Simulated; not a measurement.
`[SiH3][NH][AlH][Cl]` + `NC(O)O` → `OC(O)N[SiH3]` + `[NH2][AlH][Cl]`  (ligand exchange at the Si–N bond)

Computed with an electronic-structure code on PBE0-D4/def2-TZVP structures; ΔE is electronic, products minus reactants. CBS: MP2 limit from def2 TZ/QZ plus the TZ coupled-cluster correction, frozen cores. Functionals use def2-TZVPP. B3LYP here is the variant with VWN-RPA as its local correlation; programs differ in this. Each species was taken in one conformer, which may not be the lowest.

`[SiH3][NH][AlH][Cl]`:

Cartesian coordinates in Å:
```
Si 0.669 1.258 0.010
N -0.645 0.133 0.075
Al -0.697 -1.634 -0.030
Cl 1.095 -2.684 -0.282
H 0.511 2.215 -1.120
H 0.759 2.063 1.260
H 1.922 0.487 -0.170
H -1.552 0.569 0.196
H -2.063 -2.405 0.062
```

`NC(O)O`:

Cartesian coordinates in Å:
```
N 1.046 -0.053 0.529
C -0.304 0.074 0.072
O -0.613 -1.164 -0.501
O -0.403 1.126 -0.831
H 1.180 -0.936 1.003
H 1.284 0.703 1.156
H -1.038 0.319 0.856
H -1.503 -1.099 -0.858
H 0.351 1.031 -1.427
```

`OC(O)N[SiH3]`:

Z-matrix (Å, degrees):
```
C
O 1 1.405
N 1 1.418 2 111.8
O 1 1.394 2 106.2 3 120.7
H 1 1.103 2 109.9 3 -119.9
H 2 0.962 1 107.4 3 53.2
Si 3 1.730 1 123.0 2 -152.3
H 3 1.012 1 110.7 2 60.2
H 4 0.963 1 107.6 2 41.4
H 7 1.489 3 115.5 1 -73.1
H 7 1.485 3 107.2 1 166.2
H 7 1.486 3 107.0 1 47.3
```

`[NH2][AlH][Cl]`:

```xyz
6

N    -0.936    0.312    0.090
Al    0.668   -0.365   -0.142
Cl    2.298    0.731    0.595
H    -1.788   -0.126   -0.222
H    -1.133    1.185    0.550
H     0.891   -1.737   -0.872
```

| level | ΔE (kJ/mol) |
| --- | --- |
| r2SCAN-D4 | 11.9 |
| ωB97M-V | 11.8 |
| PBE | 11.2 |
| PBE0 | 12.2 |
| B3LYP | 10.3 |
| MP2/def2-QZVPP | 13.2 |
| SCS-MP2/def2-QZVPP | 13.1 |
| MP2/CBS(def2) | 12.9 |

**Question.** What does CCSD(T)/CBS give? (Best estimate.)

**Answer.** The program gave: +13.2 kJ/mol. The listed levels differ from it by -1.3, -1.4, -2.0, -1.0, -2.9, 0.0, -0.1, -0.3 kJ/mol.

Largest T1 diagnostic among the species: 0.011.

CCSD(T)/CBS has its own doubt, a few kJ/mol and more with outer-core shells, so smaller differences from it don't rank the levels.

Wall-clock times of runs on species here (6 to 12 atoms): PBE0-D4/def2-TZVPP single point (4 runs), 1.1 to 5.5 s each on 2 to 4 threads; B97M-V/def2-TZVPP single point (3 runs), 5 to 16 s each on 2 threads; wB97M-V/def2-TZVPP single point (4 runs), 3.3 to 21 s each on 2 to 4 threads; MP2/def2-QZVPP single point (4 runs), 4.4 to 34 s each on 2 to 4 threads; PBE0-D4/def2-TZVP vibrational analysis (3 runs), 23 s to 3.2 min each on 2 threads; CCSD(T)/def2-TZVPP single point (4 runs), 6 s to 4.1 min each on 2 to 4 threads. They ran on Arm Neoverse V1 or Arm Neoverse V2 (where recorded). Some hosts were shared, and the program was a development build.
